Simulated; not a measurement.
Values are calculated unless marked as measured or tabulated.
All-electron atom: Tc in [Kr] 4d5 5s2 (the NIST ground configuration).

Code: a radial shooting solver on a logarithmic mesh with Libxc functionals. Model: scalar-relativistic Kohn-Sham, exchange-only r2SCAN, spin-unpolarised, spherical densities, finite nucleus; meta-GGA in the generalised Kohn-Sham scheme; Fermi nuclear charge, rms radius 4.4112 fm.

Energy parts (eV):
part                   energy
total             -116571.253
kinetic            120425.147
electron-nucleus  -281022.547
Hartree             47465.515
exchange            -3439.368

Orbitals (lengths in bohr, moments of r in powers of bohr; <r^-3> diverges for s and p1/2; r(max) is where P^2 peaks):
| orbital | occ. | eigenvalue (eV) | r(max) | <r^-3> | <r^4> |
|---|---|---|---|---|---|
| 1s | 2 | -20913.91 | 0.02228 | - | 6.534e-06 |
| 2s | 2 | -2996.475 | 0.1261 | - | 0.001197 |
| 2p | 6 | -2678.971 | 0.1009 | 2770 | 0.0008598 |
| 3s | 2 | -527.4625 | 0.3717 | - | 0.05969 |
| 3p | 6 | -422.0409 | 0.3654 | 469.7 | 0.06570 |
| 3d | 10 | -251.9415 | 0.3124 | 62.53 | 0.07038 |
| 4s | 2 | -75.1292 | 0.9521 | - | 2.469 |
| 4p | 6 | -46.1577 | 1.024 | 68.58 | 3.981 |
| 4d | 5 | -5.7894 | 1.266 | 4.849 | 31.13 |
| 5s | 2 | -4.4435 | 2.813 | - | 294.8 |

The highest occupied level is 5s at -4.443 eV. Summed over all electrons, <r^2> = 60.90 bohr^2, which gives a Langevin (diamagnetic) susceptibility term of -48.2 x 10^-6 cm^3/mol. For comparison, the ionisation energy in NIST's Atomic Spectra Database is 7.119 eV (measured). In exact Kohn-Sham theory the highest level is minus the ionisation energy, but local and semilocal functionals leave it too shallow, through self-interaction and a potential that decays too fast; potentials with the right tail come closer.

Beside tabulated values, note that spin-unpolarised runs miss the spin-polarisation part of the exchange energy of open shells.

The run behind this took 0.13 s (wall time) on one thread (processor not recorded).
